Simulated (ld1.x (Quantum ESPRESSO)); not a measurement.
Pseudopotential generation for Po: PAW, PBE, scalar-relativistic.

* Element: Po (Z = 84)
* Generator: ld1.x (Quantum ESPRESSO) 7.5
* Type: PAW
* Functional: PBE
* Relativity: scalar-relativistic
* Frozen core: [Kr] 4d10 4f14 5s2
* Valence charge: 22
* Reference configuration: 5p6 5d10 6s2 6p4
* Partial waves: 6s (bound): rcut 1.40, rcutus 1.90 bohr; 6s channel at 3.6 Ry: rcut 1.40, rcutus 1.90 bohr; 5p (bound): rcut 1.30, rcutus 1.75 bohr; 6p (bound): rcut 1.30, rcutus 1.75 bohr; 5d (bound): rcut 1.90, rcutus 2.25 bohr; 5d channel at -1.65 Ry: rcut 1.90, rcutus 2.25 bohr
* Local potential: all-electron potential smoothed inside 1.55 bohr (lloc = -2)
* Core correction: Bessel-smoothed model core inside 1.80 bohr
* Augmentation charge: PSQ, radius 1.20 bohr

All-electron outer shells of the reference configuration (PBE, scalar-relativistic, ld1.x):

```
shell  level (eV)  outermost node (bohr)  outermost maximum (bohr)
   4f     -173.13                      –                      0.34
   5s     -171.91                   0.43                      0.76
   5p     -106.19                   0.47                      0.83
   5d      -33.23                   0.50                      0.99
   6s      -16.91                   0.96                      1.79
   6p       -5.62                   1.11                      2.30
```

Question: Does this generation succeed?

Answer: No. ld1.x (Quantum ESPRESSO) 7.5 stopped with "new_paw_hamiltonian: negative rho": the spherical valence density built from the smooth waves and the augmentation charge turned negative at some radius.

Run time: the calculation behind this lasted 0.6 s of wall time on one thread (processor not recorded).
